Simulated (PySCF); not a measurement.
Match the calculated data to a structure.

All candidates are C2H10BN.

* Polarisability: 55.5 au [PBE0/def2-SVPD]
* Valence photoelectron: vertical ionisation energy: 10.17 eV [ΔSCF PBE0/def2-SVPD]
* Dipole: 5.65 D [PBE0/def2-SVPD]
* Triplet: lowest triplet excitation (Tamm–Dancoff): 6.42 eV [TDA PBE0/def2-SVPD]
* Rotational structure: rotational constants A, B, C: 23.023, 3.641, 3.425 GHz [PBE0-D3(BJ)/def2-SVP]
* UV, first state: lowest singlet excitation: 6.53 eV (190 nm, f = 0.011) [TDDFT PBE0/def2-SVPD]
* UV, strongest line: among the 10 lowest singlet transitions: S7 at 7.99 eV (155 nm, f = 0.051) [TDDFT PBE0/def2-SVPD]
* Couplings: largest of the computed one-bond spin–spin couplings (means over like bonds): 13C–1H +146.9 (×2), 13C–1H +132.6 (×3), 11B–1H +109.6 (×3), 15N–1H -71.0 (×2), 13C–13C +37.3, 15N–13C -5.9, 15N–11B -3.4 Hz [B3LYP/pcJ-1, spin–dipole term left out for some pairs]
* XPS: B1s 193.6, C1s 291.6, C1s 292.4, N1s 407.4 eV [ΔSCF SCAN, pcX-2 on the ionised atom, pcseg-1 elsewhere, spin-free X2C]

The electronic properties come from PySCF, for the isolated species, density fitting. Levels stand in brackets. Isolated species at its PBE0-D3(BJ)/def2-SVP geometry (one conformer only).

Question: Which candidate is it?
A. `CC[BH2-][NH3+]`
B. `[BH3-][NH2+]CC`
C. `C[BH-](C)[NH3+]`
D. `[H]B([H])([H])<-N(C)C`

Answer: B. It is `[BH3-][NH2+]CC`. Numbering: `[BH3-:1][NH2+:2][CH2:3][CH3:4]`. The couplings run between: +146.9 Hz, sp3 carbon bound to nitrogen [C3] and its hydrogen (with 1 like pair); +132.6 Hz, methyl carbon [C4] and its hydrogen (with 2 like pairs); +109.6 Hz, four-coordinate boron [B1] and its hydrogen (with 2 like pairs); -71.0 Hz, nitrogen bonded to B, C and 2 H [N2] and its hydrogen (with 1 like pair); +37.3 Hz, sp3 carbon bound to nitrogen [C3] and methyl carbon [C4]; -5.9 Hz, nitrogen bonded to B, C and 2 H [N2] and sp3 carbon bound to nitrogen [C3]; -3.4 Hz, nitrogen bonded to B, C and 2 H [N2] and four-coordinate boron [B1]. The core levels belong to: B1s 193.6 eV, four-coordinate boron [B1]; C1s 291.6 eV, methyl carbon [C4]; C1s 292.4 eV, sp3 carbon bound to nitrogen [C3]; N1s 407.4 eV, nitrogen bonded to B, C and 2 H [N2]. The optimised geometry has point group Cs and is an asymmetric top.

The others, at the same levels:
- `CC[BH2-][NH3+]` fails: its computed core binding energies are B1s 193.8, C1s 289.1, C1s 290.1, N1s 407.9 eV, lowest singlet excitation is 6.07 eV (204 nm, f = 0.004) (against 6.53 eV) and vertical ionisation energy is 9.50 eV (against 10.17 eV).
- `C[BH-](C)[NH3+]` fails: its computed core binding energies are B1s 193.9, C1s 289.0 (×2), N1s 407.8 eV, lowest singlet excitation is 6.01 eV (206 nm, f = 0.002) (against 6.53 eV) and vertical ionisation energy is 9.51 eV (against 10.17 eV).
- `[H]B([H])([H])<-N(C)C` fails: its computed core binding energies are B1s 193.6, C1s 292.3 (×2), N1s 407.2 eV, rotational constant A is 8.187 GHz (against 23.023 GHz) and smallest rotational constant is 4.628 GHz (against 3.425 GHz).

Each candidate is one conformer, not necessarily the lowest. The conformers computed, where there is a choice (atom-mapped SMILES and torsion angles):
- `[BH3-:1][NH2+:2][CH2:3][CH3:4]`: B1–N2–C3–C4 180°
- `[CH3:1][CH2:2][BH2-:3][NH3+:4]`: C1–C2–B3–N4 -62°

Run times: 10 timed runs behind this (inputs of 14 atoms) needed 9.5 to 62 s of wall time each (median 31 s), on one thread of AMD EPYC (where recorded). For example: B3LYP/pcJ-1 indirect spin-spin coupling, 17 s; PBE0-D3(BJ)/def2-SVP geometry optimisation (2 runs), 9.5 to 52 s each; TDDFT PBE0/def2-SVPD (3 runs), 28 to 62 s each. Each time covers all that its run computed. Some hosts were shared, so the times are rough.
